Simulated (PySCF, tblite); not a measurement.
C₄H₁₂BGeN.
Structure used (GFN2-xTB), in Å, numbered top down from 1:
```
atom  x, y, z in Å
N1     2.4117   -0.4942    0.2200
B2     1.2161   -0.1365   -0.3793
C3     0.1423   -1.2581   -0.7378
C4    -0.9993   -1.2634    0.2938
C5    -1.8640   -0.0075    0.2239
Ge6   -0.7868    1.6211    0.5446
C7     0.8321    1.3819   -0.5660
H8     2.6771   -1.4468    0.4077
H9     3.1053    0.1698    0.5219
H10    0.5894   -2.2557   -0.7513
H11   -0.2969   -1.0965   -1.7257
H12   -1.6327   -2.1423    0.1322
H13   -0.5711   -1.3524    1.2968
H14   -2.6828   -0.0862    0.9411
H15   -2.3164    0.0632   -0.7676
H16   -1.5613    2.8830    0.2159
H17   -0.4356    1.7469    2.0101
H18    0.5430    1.5998   -1.5947
H19    1.6203    2.0832   -0.2931
```

Jobs on this species (19 atoms, 80 electrons) with PySCF (density fitting) and tblite. Hardware of each: Arm Neoverse N1, one thread, no GPU, on a shared host. The host was shared with other jobs, so the times are rough.

```json
{"level and settings": "PBE0/pcSseg-1", "work": "shieldings, ring-centre shieldings, charges and field gradients", "basis functions": "203", "SCF cycles": "?", "wall time": "?"}
{"level and settings": "GFN2-xTB", "work": "Hessian by finite differences", "basis functions": "–", "SCF cycles": "–", "wall time": "–"}
{"level and settings": "GFN2-xTB", "work": "L-BFGS relaxation", "basis functions": "–", "SCF cycles": "–", "wall time": "–"}
```

Fill in the missing figures.

- PBE0/pcSseg-1; shieldings, ring-centre shieldings, charges and field gradients: 71 s, 11 SCF cycles
